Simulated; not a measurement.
`CNBB(O)S` + `BNC` → `BNBNC` + `CB(O)S`  (redistribution)

Calculated with an electronic-structure code (gas phase, PBE0-D4/def2-TZVP geometries, no zero-point term in ΔE). CCSD(T)/CBS is the MP2 limit (def2-TZVPP, def2-QZVPP) plus CCSD(T) − MP2 in def2-TZVPP, frozen cores. DFT in def2-TZVPP. One conformer a species, not always the lowest.

`CNBB(O)S`:

Z-matrix (Å, degrees):
```
C
N 1 1.444
H 1 1.090 2 109.0
H 1 1.094 2 111.4 3 -119.7
H 1 1.094 2 111.3 3 119.6
B 2 1.385 1 127.5 3 0.5
H 2 1.010 1 113.6 3 -179.7
B 6 1.705 2 120.6 1 179.2
H 6 1.207 2 116.7 1 0.6
O 8 1.363 6 124.2 2 -150.5
S 8 1.817 6 118.5 2 29.1
H 10 0.961 8 112.0 6 -1.5
H 11 1.345 8 97.8 6 -176.3
```

`BNC`:

```xyz
9

B     1.044   -0.851    0.411
N     0.229    0.266    0.390
C    -0.888    0.509   -0.492
H     0.835   -1.736   -0.369
H     1.935   -0.900    1.210
H     0.402    1.013    1.046
H    -1.002   -0.343   -1.162
H    -1.821    0.636    0.066
H    -0.733    1.406   -1.100
```

`BNBNC`:

Z-matrix (Å, degrees):
```
C
N 1 1.445
H 1 1.090 2 110.3
H 1 1.095 2 112.5 3 120.2
H 1 1.092 2 110.1 3 -119.1
B 2 1.394 1 130.3 3 -27.4
H 2 1.006 1 113.8 3 151.1
N 6 1.452 2 125.3 1 -4.8
H 6 1.200 2 116.9 1 173.9
B 8 1.402 6 132.0 2 -27.6
H 8 1.010 6 112.6 2 162.1
H 10 1.195 8 120.6 6 4.0
H 10 1.199 8 118.9 6 -174.6
```

`CB(O)S`:

```xyz
9

C     0.772   -0.118   -0.790
B    -0.450    0.177    0.141
O    -1.501    0.886   -0.349
S    -0.527   -0.390    1.879
H     1.684    0.335   -0.390
H     0.965   -1.192   -0.863
H     0.609    0.272   -1.796
H    -2.217    1.036    0.273
H     0.664   -1.006    1.897
```

```tsv
species	PBE-QIDH energy (Eh)
`CNBB(O)S`	-619.87540
`BNC`	-121.21667
`BNBNC`	-202.01423
`CB(O)S`	-539.13766
```

(1) Work out ΔE.

Largest T1 diagnostic among the species: 0.014.

Answers

(1) ΔE = (-202.01423) + (-539.13766) − (-619.87540) − (-121.21667) = -0.05982 Eh = -1.63 eV. CCSD(T)/CBS gives -1.61 eV.

At CCSD(T), def2-SVP lies +0.07 eV from the extrapolated value and def2-TZVPP +0.02 eV. From r2SCAN to r2SCAN0 (25 % exact exchange), in def2-TZVPP and without D4, ΔE moves by −0.04 eV.

Wall-clock times of runs on species here (9 to 13 atoms): PBE0-D4/def2-TZVPP single point (4 runs), 0.85 to 4 s each; CCSD(T)/def2-SVP single point (4 runs), 0.6 to 10 s each; MP2/def2-QZVPP single point (4 runs), 4.6 to 35 s each; PBE0-D4/def2-TZVP relaxation (4 runs), 4.7 s to 2.7 min each; CCSD(T)/def2-TZVPP single point (4 runs), 10 s to 16 min each; PBE0-D4/def2-TZVP vibrational analysis (4 runs), 28 s to 4.1 min each. They ran on 2 to 4 threads of Arm Neoverse V2 or Intel Xeon 6975P-C (where recorded). Some hosts were shared with other jobs. The program was a development build.
